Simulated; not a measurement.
# Molecular dynamics of Cl2H2OSn

Input file:

```yaml
crystal:
  periodic: [false, false, false]
  atoms:
    - { symbol: Sn, position_ang: [0.004674, 0.00474, 0.244125] }
    - { symbol: H, position_ang: [0.305044, 0.231502, 1.905049] }
    - { symbol: Cl, position_ang: [1.995531, -0.123066, -1.012233] }
    - { symbol: Cl, position_ang: [-1.264354, 1.763223, -0.68086] }
    - { symbol: O, position_ang: [-0.995383, -1.68592, 0.034483] }
    - { symbol: H, position_ang: [-1.209012, -1.888278, -0.888564] }
basis:
  gaussian: { orbitals: def2-SVP }
hamiltonian:
  xc: b3lyp
md:
  timestep: 0.5
  n_steps: 250
  ensemble: nvt_langevin
  temperature: 500.0
  initial_velocities: maxwell_boltzmann
  seed: 360102
  friction: 0.02
```

Run as:

```bash
$ dft run input.yaml --threads 2 --pin off --max-ram 3072MiB --backend cpu --events-out ev --progress --plain --runs-dir out
```

It starts from a relaxed structure.

Output, in part (one step line in 3, the closing report, with atoms numbered from 0):

```
md step     0: t =     0.00 fs  T =   416.7 K  F+E_penalty+E_count = -32951.95771160 eV  E_kin = 0.323150 eV  (27 SCF iters)
md step     3: t =     1.50 fs  T =   364.1 K  F+E_penalty+E_count = -32951.95195375 eV  E_kin = 0.282405 eV  (32 SCF iters)
md step     6: t =     3.00 fs  T =   363.8 K  F+E_penalty+E_count = -32951.94184098 eV  E_kin = 0.282174 eV  (32 SCF iters)
md step     9: t =     4.50 fs  T =   352.0 K  F+E_penalty+E_count = -32951.92375751 eV  E_kin = 0.273022 eV  (32 SCF iters)
md step    12: t =     6.00 fs  T =   346.0 K  F+E_penalty+E_count = -32951.89443538 eV  E_kin = 0.268353 eV  (32 SCF iters)
md step    15: t =     7.50 fs  T =   348.3 K  F+E_penalty+E_count = -32951.87430223 eV  E_kin = 0.270145 eV  (32 SCF iters)
md step    18: t =     9.00 fs  T =   362.9 K  F+E_penalty+E_count = -32951.82107076 eV  E_kin = 0.281418 eV  (32 SCF iters)
md step    21: t =    10.50 fs  T =   342.1 K  F+E_penalty+E_count = -32951.78333226 eV  E_kin = 0.265308 eV  (32 SCF iters)
md step    24: t =    12.00 fs  T =   373.4 K  F+E_penalty+E_count = -32951.77330197 eV  E_kin = 0.289631 eV  (32 SCF iters)
md step    27: t =    13.50 fs  T =   238.2 K  F+E_penalty+E_count = -32951.71070872 eV  E_kin = 0.184745 eV  (32 SCF iters)
md step    30: t =    15.00 fs  T =   188.7 K  F+E_penalty+E_count = -32951.69539813 eV  E_kin = 0.146361 eV  (32 SCF iters)
md step    33: t =    16.50 fs  T =   207.5 K  F+E_penalty+E_count = -32951.70900945 eV  E_kin = 0.160898 eV  (32 SCF iters)
md step    36: t =    18.00 fs  T =   217.0 K  F+E_penalty+E_count = -32951.68112284 eV  E_kin = 0.168295 eV  (32 SCF iters)
md step    39: t =    19.50 fs  T =   262.9 K  F+E_penalty+E_count = -32951.68747603 eV  E_kin = 0.203874 eV  (32 SCF iters)
md step    42: t =    21.00 fs  T =   360.8 K  F+E_penalty+E_count = -32951.73043477 eV  E_kin = 0.279831 eV  (32 SCF iters)
md step    45: t =    22.50 fs  T =   405.5 K  F+E_penalty+E_count = -32951.71347041 eV  E_kin = 0.314492 eV  (32 SCF iters)
md step    48: t =    24.00 fs  T =   435.9 K  F+E_penalty+E_count = -32951.75759780 eV  E_kin = 0.338083 eV  (31 SCF iters)
md step    51: t =    25.50 fs  T =   499.5 K  F+E_penalty+E_count = -32951.81903845 eV  E_kin = 0.387389 eV  (32 SCF iters)
md step    54: t =    27.00 fs  T =   399.6 K  F+E_penalty+E_count = -32951.78576752 eV  E_kin = 0.309886 eV  (32 SCF iters)
md step    57: t =    28.50 fs  T =   452.0 K  F+E_penalty+E_count = -32951.79257492 eV  E_kin = 0.350564 eV  (32 SCF iters)
md step    60: t =    30.00 fs  T =   477.8 K  F+E_penalty+E_count = -32951.83311961 eV  E_kin = 0.370572 eV  (31 SCF iters)
md step    63: t =    31.50 fs  T =   364.5 K  F+E_penalty+E_count = -32951.74722943 eV  E_kin = 0.282669 eV  (27 SCF iters)
md step    66: t =    33.00 fs  T =   423.5 K  F+E_penalty+E_count = -32951.77703678 eV  E_kin = 0.328445 eV  (29 SCF iters)
md step    69: t =    34.50 fs  T =   567.5 K  F+E_penalty+E_count = -32951.81616137 eV  E_kin = 0.440169 eV  (31 SCF iters)
md step    72: t =    36.00 fs  T =   400.4 K  F+E_penalty+E_count = -32951.73614443 eV  E_kin = 0.310519 eV  (28 SCF iters)
md step    75: t =    37.50 fs  T =   455.7 K  F+E_penalty+E_count = -32951.76016453 eV  E_kin = 0.353434 eV  (30 SCF iters)
md step    78: t =    39.00 fs  T =   391.1 K  F+E_penalty+E_count = -32951.77960559 eV  E_kin = 0.303340 eV  (28 SCF iters)
md step    81: t =    40.50 fs  T =   339.4 K  F+E_penalty+E_count = -32951.69518392 eV  E_kin = 0.263228 eV  (28 SCF iters)
md step    84: t =    42.00 fs  T =   432.0 K  F+E_penalty+E_count = -32951.73065206 eV  E_kin = 0.335056 eV  (27 SCF iters)
md step    87: t =    43.50 fs  T =   384.9 K  F+E_penalty+E_count = -32951.70829960 eV  E_kin = 0.298476 eV  (28 SCF iters)
md step    90: t =    45.00 fs  T =   345.2 K  F+E_penalty+E_count = -32951.65868703 eV  E_kin = 0.267748 eV  (32 SCF iters)
md step    93: t =    46.50 fs  T =   299.5 K  F+E_penalty+E_count = -32951.65748202 eV  E_kin = 0.232253 eV  (32 SCF iters)
md step    96: t =    48.00 fs  T =   270.2 K  F+E_penalty+E_count = -32951.64419125 eV  E_kin = 0.209594 eV  (28 SCF iters)
md step    99: t =    49.50 fs  T =   292.6 K  F+E_penalty+E_count = -32951.60166910 eV  E_kin = 0.226909 eV  (28 SCF iters)
md step   102: t =    51.00 fs  T =   404.3 K  F+E_penalty+E_count = -32951.63039655 eV  E_kin = 0.313563 eV  (27 SCF iters)
md step   105: t =    52.50 fs  T =   325.6 K  F+E_penalty+E_count = -32951.63731204 eV  E_kin = 0.252550 eV  (32 SCF iters)
md step   108: t =    54.00 fs  T =   344.2 K  F+E_penalty+E_count = -32951.64130456 eV  E_kin = 0.266982 eV  (32 SCF iters)
md step   111: t =    55.50 fs  T =   384.9 K  F+E_penalty+E_count = -32951.65077780 eV  E_kin = 0.298550 eV  (32 SCF iters)
md step   114: t =    57.00 fs  T =   408.6 K  F+E_penalty+E_count = -32951.65599701 eV  E_kin = 0.316859 eV  (32 SCF iters)
md step   117: t =    58.50 fs  T =   400.3 K  F+E_penalty+E_count = -32951.64983217 eV  E_kin = 0.310442 eV  (29 SCF iters)
md step   120: t =    60.00 fs  T =   515.8 K  F+E_penalty+E_count = -32951.71140364 eV  E_kin = 0.400027 eV  (32 SCF iters)
md step   123: t =    61.50 fs  T =   627.9 K  F+E_penalty+E_count = -32951.73441020 eV  E_kin = 0.486973 eV  (32 SCF iters)
md step   126: t =    63.00 fs  T =   536.3 K  F+E_penalty+E_count = -32951.67870478 eV  E_kin = 0.415929 eV  (32 SCF iters)
md step   129: t =    64.50 fs  T =   507.2 K  F+E_penalty+E_count = -32951.66337234 eV  E_kin = 0.393346 eV  (32 SCF iters)
md step   132: t =    66.00 fs  T =   491.2 K  F+E_penalty+E_count = -32951.64228987 eV  E_kin = 0.380966 eV  (31 SCF iters)
md step   135: t =    67.50 fs  T =   371.7 K  F+E_penalty+E_count = -32951.57897657 eV  E_kin = 0.288261 eV  (32 SCF iters)
md step   138: t =    69.00 fs  T =   453.6 K  F+E_penalty+E_count = -32951.61642563 eV  E_kin = 0.351829 eV  (31 SCF iters)
md step   141: t =    70.50 fs  T =   512.1 K  F+E_penalty+E_count = -32951.61692580 eV  E_kin = 0.397162 eV  (31 SCF iters)
md step   144: t =    72.00 fs  T =   450.0 K  F+E_penalty+E_count = -32951.58993702 eV  E_kin = 0.349039 eV  (31 SCF iters)
md step   147: t =    73.50 fs  T =   457.7 K  F+E_penalty+E_count = -32951.55805835 eV  E_kin = 0.355001 eV  (32 SCF iters)
md step   150: t =    75.00 fs  T =   493.6 K  F+E_penalty+E_count = -32951.47258462 eV  E_kin = 0.382804 eV  (32 SCF iters)
md step   153: t =    76.50 fs  T =   474.5 K  F+E_penalty+E_count = -32951.44861352 eV  E_kin = 0.368029 eV  (32 SCF iters)
md step   156: t =    78.00 fs  T =   534.0 K  F+E_penalty+E_count = -32951.52660490 eV  E_kin = 0.414167 eV  (32 SCF iters)
md step   159: t =    79.50 fs  T =   515.4 K  F+E_penalty+E_count = -32951.50861224 eV  E_kin = 0.399688 eV  (31 SCF iters)
md step   162: t =    81.00 fs  T =   474.5 K  F+E_penalty+E_count = -32951.47448633 eV  E_kin = 0.368009 eV  (32 SCF iters)
md step   165: t =    82.50 fs  T =   384.9 K  F+E_penalty+E_count = -32951.43355679 eV  E_kin = 0.298500 eV  (32 SCF iters)
md step   168: t =    84.00 fs  T =   294.1 K  F+E_penalty+E_count = -32951.37886602 eV  E_kin = 0.228076 eV  (29 SCF iters)
md step   171: t =    85.50 fs  T =   268.8 K  F+E_penalty+E_count = -32951.41881202 eV  E_kin = 0.208477 eV  (32 SCF iters)
md step   174: t =    87.00 fs  T =   411.7 K  F+E_penalty+E_count = -32951.48702421 eV  E_kin = 0.319317 eV  (31 SCF iters)
md step   177: t =    88.50 fs  T =   442.3 K  F+E_penalty+E_count = -32951.54637256 eV  E_kin = 0.343010 eV  (28 SCF iters)
md step   180: t =    90.00 fs  T =   519.9 K  F+E_penalty+E_count = -32951.61238840 eV  E_kin = 0.403247 eV  (28 SCF iters)
md step   183: t =    91.50 fs  T =   460.1 K  F+E_penalty+E_count = -32951.58992473 eV  E_kin = 0.356835 eV  (29 SCF iters)
md step   186: t =    93.00 fs  T =   366.8 K  F+E_penalty+E_count = -32951.54626665 eV  E_kin = 0.284501 eV  (28 SCF iters)
md step   189: t =    94.50 fs  T =   545.4 K  F+E_penalty+E_count = -32951.61381105 eV  E_kin = 0.422973 eV  (28 SCF iters)
md step   192: t =    96.00 fs  T =   494.8 K  F+E_penalty+E_count = -32951.65480774 eV  E_kin = 0.383756 eV  (29 SCF iters)
md step   195: t =    97.50 fs  T =   482.9 K  F+E_penalty+E_count = -32951.66707902 eV  E_kin = 0.374548 eV  (29 SCF iters)
md step   198: t =    99.00 fs  T =   465.3 K  F+E_penalty+E_count = -32951.68959358 eV  E_kin = 0.360844 eV  (28 SCF iters)
md step   201: t =   100.50 fs  T =   554.8 K  F+E_penalty+E_count = -32951.64780722 eV  E_kin = 0.430305 eV  (32 SCF iters)
md step   204: t =   102.00 fs  T =   474.5 K  F+E_penalty+E_count = -32951.57325506 eV  E_kin = 0.368036 eV  (32 SCF iters)
md step   207: t =   103.50 fs  T =   458.3 K  F+E_penalty+E_count = -32951.59369824 eV  E_kin = 0.355469 eV  (32 SCF iters)
md step   210: t =   105.00 fs  T =   393.1 K  F+E_penalty+E_count = -32951.59279811 eV  E_kin = 0.304855 eV  (32 SCF iters)
md step   213: t =   106.50 fs  T =   474.4 K  F+E_penalty+E_count = -32951.60013550 eV  E_kin = 0.367922 eV  (32 SCF iters)
md step   216: t =   108.00 fs  T =   612.2 K  F+E_penalty+E_count = -32951.66766944 eV  E_kin = 0.474776 eV  (29 SCF iters)
md step   219: t =   109.50 fs  T =   593.5 K  F+E_penalty+E_count = -32951.62789946 eV  E_kin = 0.460309 eV  (28 SCF iters)
md step   222: t =   111.00 fs  T =   523.3 K  F+E_penalty+E_count = -32951.57194153 eV  E_kin = 0.405880 eV  (28 SCF iters)
md step   225: t =   112.50 fs  T =   477.8 K  F+E_penalty+E_count = -32951.55197346 eV  E_kin = 0.370600 eV  (27 SCF iters)
md step   228: t =   114.00 fs  T =   414.8 K  F+E_penalty+E_count = -32951.51958185 eV  E_kin = 0.321737 eV  (32 SCF iters)
md step   231: t =   115.50 fs  T =   400.1 K  F+E_penalty+E_count = -32951.54743250 eV  E_kin = 0.310314 eV  (32 SCF iters)
md step   234: t =   117.00 fs  T =   460.9 K  F+E_penalty+E_count = -32951.58008205 eV  E_kin = 0.357418 eV  (28 SCF iters)
md step   237: t =   118.50 fs  T =   466.8 K  F+E_penalty+E_count = -32951.55870023 eV  E_kin = 0.362025 eV  (28 SCF iters)
md step   240: t =   120.00 fs  T =   559.7 K  F+E_penalty+E_count = -32951.60585330 eV  E_kin = 0.434062 eV  (28 SCF iters)
md step   243: t =   121.50 fs  T =   632.4 K  F+E_penalty+E_count = -32951.60514097 eV  E_kin = 0.490488 eV  (28 SCF iters)
md step   246: t =   123.00 fs  T =   629.8 K  F+E_penalty+E_count = -32951.57521657 eV  E_kin = 0.488440 eV  (29 SCF iters)
md step   249: t =   124.50 fs  T =   693.9 K  F+E_penalty+E_count = -32951.64742253 eV  E_kin = 0.538128 eV  (28 SCF iters)
md step   250: t =   125.00 fs  T =   680.4 K  F+E_penalty+E_count = -32951.67862577 eV  E_kin = 0.527690 eV  (28 SCF iters)
Total energy: -32951.67886566 eV, -1210.9518628628 hartree
Atom 0 at     0.084790    -0.021038     0.262412 Å, force    -0.789265     0.416549     1.783723 eV/Å
Atom 1 at     0.777370     0.354576     1.817991 Å, force    -0.206429     0.227410    -0.344716 eV/Å
Atom 2 at     1.857428    -0.107134    -1.159809 Å, force     0.960772    -0.231283    -1.062617 eV/Å
Atom 3 at    -1.474608     1.567059    -0.529369 Å, force     0.124135    -0.240974     0.056426 eV/Å
Atom 4 at    -0.878935    -1.711291     0.654527 Å, force     0.666127    -0.940273    -0.470709 eV/Å
Atom 5 at    -0.254673    -2.480328     0.586717 Å, force    -0.755340     0.768570     0.037892 eV/Å
Dipole moment:     0.313616    -0.236503     0.194836 e Å
```

All steps were run. A run of 0.12 ps of so small a system gives no equilibrium averages.

The same pairs are bonded in the first frame and the last. Pairs count as bonded within 1.25 times the sum of covalent radii (0.12 Å more for H–H).

Last frame:

```xyz
6
Properties=species:S:1:pos:R:3
Sn 0.085 -0.021 0.262
H 0.777 0.355 1.818
Cl 1.857 -0.107 -1.160
Cl -1.475 1.567 -0.529
O -0.879 -1.711 0.654
H -0.255 -2.480 0.587
```

Run time: 9.2 min on 2 threads of Arm Neoverse V1, with other jobs on the host, peak memory 0.19 GiB.
